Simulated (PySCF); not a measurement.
## Nd(II) with different ligands

Computed with PySCF 2.14.0, PBE0, def2-SVP on the ligands, density fitting, scalar-relativistic core potentials, no spin-orbit coupling, vacuum. The metal has lcecp-0-SVP with ECP50. Each complex is relaxed within the symmetry of a template of the same shape. Distances are means of the shortest metal–ligand contacts, charges and spins Mulliken's; removal energies are rigid, with the ligand's formal charge and no counterpoise, so too large; for an anion taken off a cation in vacuum most of it is the attraction of opposite charges, and multiply charged cations can part far more cheaply with an electron moved from ligand to metal. lcecp potentials hold a fixed number of 4f electrons in the core, out of states, spins and gaps. Ligands: NC cyanide bound by N.

```tsv
complex	point group	M–first ligand (Å)	charge on M (e)	removal of one first-named ligand (eV)	strongest infrared band, degenerate modes summed (cm⁻¹)	unstable modes (below −25 cm⁻¹)
[Nd(NH2)3]−	D3h	2.497	0.50	4.10	–	3
[Nd(CN)3]−	D3h	2.677	0.85	3.52	260	0
[Nd(OH)3]−	D3h	2.308	0.57	4.61	232	0
[Nd(NC)3]−	D3h	2.512	0.91	3.63	2178	0
```

Problem. What does the calculation give for [Nd(CH3)3]−?

Solution. point group: C3, M–first ligand (Å): 2.754, charge on M (e): 0.71, removal of one first-named ligand (eV): 3.52, unstable modes (below −25 cm⁻¹): 3 (soft).
```xyz
13

Nd    0.0000    0.0000    0.0030
C     2.7536   -0.0049    0.0018
H     3.1921    0.2881   -0.9802
H     3.2159    0.7025    0.7277
H     3.2178   -0.9908    0.2310
C    -1.3726    2.3872    0.0018
H    -1.8455    2.6204   -0.9802
H    -2.2163    2.4338    0.7277
H    -0.7509    3.2821    0.2310
C    -1.3811   -2.3822    0.0018
H    -1.3466   -2.9085   -0.9802
H    -0.9996   -3.1363    0.7277
H    -2.4670   -2.2913    0.2310
```

Members with unstable modes aren't minima as they stand: saddle points kept by symmetry or, where the modes are soft, flat surfaces and noise. Moved off a saddle point of the template and relaxed again: [Nd(CH3)3]−. One start shape was tried for each, so a minimum needn't be the lowest isomer. Oxidation states forced by the potential, rare, strongly oxidising or of another configuration in reality: [Nd(NH2)3]−, [Nd(CH3)3]−, [Nd(CN)3]−, [Nd(OH)3]−, [Nd(NC)3]−.

Cost: 20 timed runs behind this (inputs of 7 to 13 atoms) needed 0.5 s to 2.4 min of wall time each (median 19 s), on 2 threads of various AMD EPYC, Arm Neoverse and Intel Xeon processors. The hosts were shared with other jobs, which can slow a run.
